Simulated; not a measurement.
Born–Oppenheimer molecular dynamics of BClFH$_{4}$N (8 atoms, charge 0, multiplicity 1). It starts at the highest image of a converged band. Of that band: Neighbouring images differ by up to 1.8 eV, so the band resolves the path poorly. A vibrational analysis at the climbing image gives one clearly imaginary mode, 1882i cm⁻¹: a first-order saddle point.

All numbers below come from RHF/def2-SVP.

```
ensemble                      : NVE (velocity Verlet)
time step                     : 0.5 fs
steps asked                   : 200
starting velocities drawn for : 100 K
seed                          : 5937
```

First frame:

```xyz
8
Properties=species:S:1:pos:R:3
B -0.099 0.247 0.247
N -0.090 0.129 1.787
H -0.843 -0.370 2.223
H 0.803 -0.081 2.196
F 1.099 0.050 -0.317
Cl -1.548 -0.479 -0.565
H -0.312 1.637 0.237
H -0.268 1.321 1.191
```

(1) What does the run give?

(2) What happens to the structure?

(3) How do temperature and energy run in time?

Answers

(1) All steps were run.

```yaml
steps_done: 200
time_covered: 100 fs
mean_temperature_over_the_second_half: 2804 K
spread_of_the_potential_energy_over_the_second_half: 10.8 meV per atom
mean_potential_energy_of_the_second_half_above_the_start: -262.2 meV per atom
```

The conserved energy stayed within 0.2 meV per atom of its start (net change -0.062 meV per atom), so the integration is sound. The kinetic energy rose, since the run started high on the potential surface and went downhill. It ends in pieces (BClFH2N + H2), so much of that is their flight and rotation, not heat. A run of 0.1 ps of so small a system gives no equilibrium averages. The orbitals stay closed-shell, which can raise the energy where a bond breaks towards radicals; this wasn't checked here.

(2) Between its relaxed ends the band would form B1–H7, N2–H8 and break H7–H8. These pairs go: B1–H7 1.41 → 12.84 Å, N2–H8 1.34 → 13.33 Å, H7–H8 1.01 → 0.75 Å. In the last frame they stand as before the step (other bonds may differ from the relaxed reactants and products). It ends as BClFH2N + H2. Pairs count as bonded within 1.25 times the sum of covalent radii (0.12 Å more for H–H). The details hang on the random start.

(3) 
| time (fs) | T (K) | potential energy less start (eV) | conserved less start (meV/atom) |
| --- | --- | --- | --- |
| 0 | 100 | 0.000 | 0.00 |
| 5 | 103 | -0.002 | 0.04 |
| 10 | 605 | -0.391 | 0.05 |
| 15 | 1982 | -1.460 | 0.01 |
| 20 | 2794 | -2.090 | -0.08 |
| 25 | 3081 | -2.312 | -0.07 |
| 30 | 2831 | -2.118 | 0.01 |
| 35 | 2516 | -1.874 | -0.04 |
| 40 | 2705 | -2.020 | 0.00 |
| 45 | 2724 | -2.035 | 0.04 |
| 50 | 2930 | -2.195 | -0.06 |
| 55 | 2702 | -2.017 | 0.09 |
| 60 | 2716 | -2.030 | -0.05 |
| 65 | 2860 | -2.141 | -0.02 |
| 70 | 2852 | -2.134 | 0.01 |
| 75 | 2757 | -2.062 | -0.10 |
| 80 | 2615 | -1.950 | 0.05 |
| 85 | 2778 | -2.077 | -0.02 |
| 90 | 2947 | -2.208 | -0.05 |
| 95 | 2967 | -2.224 | 0.01 |
| 100 | 2687 | -2.007 | -0.06 |

The run took 3 min on 1 thread of Arm Neoverse V2, with other jobs on the host, peak memory 0.16 GiB.
